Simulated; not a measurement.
Born–Oppenheimer molecular dynamics of Cl$_{3}$H$_{6}$NSiSn (12 atoms, charge 0, multiplicity 1). It starts at the highest image of a converged band. Of that band: Neighbouring images differ by up to 2.4 eV, so the band resolves the path poorly. A vibrational analysis at the climbing image gives one clearly imaginary mode, 2063i cm⁻¹: a first-order saddle point.

Method: RHF/def2-SVP.

| Quantity | Value |
| --- | --- |
| ensemble | NVE (velocity Verlet) |
| time step | 0.5 fs |
| steps asked | 200 |
| starting velocities drawn for | 100 K |
| seed | 5540 |

First frame:

```xyz
12
Properties=species:S:1:pos:R:3
Sn -0.481 -0.026 -0.137
H -0.238 -1.337 1.438
Cl 1.576 0.885 0.453
Cl -1.304 1.693 -1.522
Cl -0.528 -1.844 -1.587
N -2.075 -0.030 1.293
H -2.857 -0.560 0.926
Si -2.604 1.356 2.282
H -3.341 0.841 3.454
H -1.374 2.055 2.701
H -3.474 2.257 1.502
H -1.133 -0.890 1.673
```

Question: What does the run give?

Answer: The run went to its last step.

- steps done: 200
- time covered: 100 fs
- mean temperature over the second half: 1280 K
- spread of the potential energy over the second half: 10.3 meV per atom
- mean potential energy of the second half above the start: -127.3 meV per atom

The conserved energy stayed within 0.76 meV per atom of its start (net change 0.13 meV per atom), so the integration is sound. The kinetic energy rose, since the run started high on the potential surface and went downhill. It ends in pieces (Cl3HSn + H5NSi), so much of that is their flight and rotation, not heat. A run of 0.1 ps of so small a system gives no equilibrium averages. The orbitals stay closed-shell, which can raise the energy where a bond breaks towards radicals; this wasn't checked here.

Question: What happens to the structure?

Answer: Between its relaxed ends the band would form Sn1–N6, H2–H12 and break Sn1–H2, N6–H12. These pairs go: Sn1–N6 2.14 → 4.18 Å, H2–H12 1.03 → 4.32 Å, Sn1–H2 2.06 → 1.60 Å, N6–H12 1.33 → 1.09 Å. In the last frame they stand as before the step (other bonds may differ from the relaxed reactants and products). Also parted: Sn1–H12 2.11 → 5.00 Å. It ends as Cl3HSn + H5NSi. Pairs count as bonded within 1.25 times the sum of covalent radii (0.12 Å more for H–H). The details hang on the random start.

Question: How do temperature and energy run in time?

Answer: 
| time (fs) | T (K) | potential energy less start (eV) | conserved less start (meV/atom) |
| --- | --- | --- | --- |
| 0 | 100 | 0.000 | 0.00 |
| 8 | 138 | -0.049 | 0.08 |
| 16 | 733 | -0.820 | -0.20 |
| 24 | 835 | -0.960 | -0.76 |
| 32 | 1095 | -1.282 | 0.36 |
| 40 | 1111 | -1.308 | -0.17 |
| 48 | 1474 | -1.785 | -0.70 |
| 56 | 1241 | -1.477 | -0.11 |
| 64 | 1142 | -1.346 | 0.12 |
| 72 | 1200 | -1.421 | 0.03 |
| 80 | 1424 | -1.715 | -0.24 |
| 88 | 1403 | -1.689 | -0.45 |
| 96 | 1364 | -1.639 | -0.38 |

The run took 6.6 min on 4 threads of Arm Neoverse V2, with other jobs on the host, peak memory 0.47 GiB.
